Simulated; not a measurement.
`C=CC[SiH2]F` + `C#COCC` → `C#CO[SiH2]F` + `C=CCCC`  (formal exchange of groups at the Si–C bond)

Calculated with an electronic-structure code (gas phase, PBE0-D4/def2-TZVP geometries, no zero-point term in ΔE). CBS: MP2 limit from def2 TZ/QZ plus the TZ coupled-cluster correction, frozen cores. Functionals use def2-TZVPP. Each species was taken in one conformer, which may not be the lowest.

```tsv
level	ΔE (eV)
r2SCAN-D4	-1.25
MP2/def2-TZVPP	-1.38
```

(1) What does CCSD(T)/CBS give? (An estimate is asked.)

Largest T1 diagnostic among the species: 0.013.

## Answers

(1) The calculation gave: -1.35 eV. The listed levels differ from it by 0.10, -0.03 eV.

From PBE to PBE0 (25 % exact exchange), in def2-TZVPP and without D4, ΔE moves by −0.08 eV. In def2-TZVPP, CCSD(T) changes the Hartree–Fock value by +0.10 eV (the triples alone add +0.03 eV) and MP2 changes it by +0.05 eV.

CCSD(T)/CBS has its own doubt, a few kJ/mol and more with outer-core shells, so smaller differences from it don't rank the levels.

Wall times of runs on species here: PBE0-D4/def2-TZVP vibrational analysis (2 runs), 81 s to 4.3 min each. They ran on 2 threads of AMD EPYC 7R13 or Intel Xeon at 2.5 GHz, plus one NVIDIA H100 GPU for one of the runs. Shared hosts and GPUs; development build.
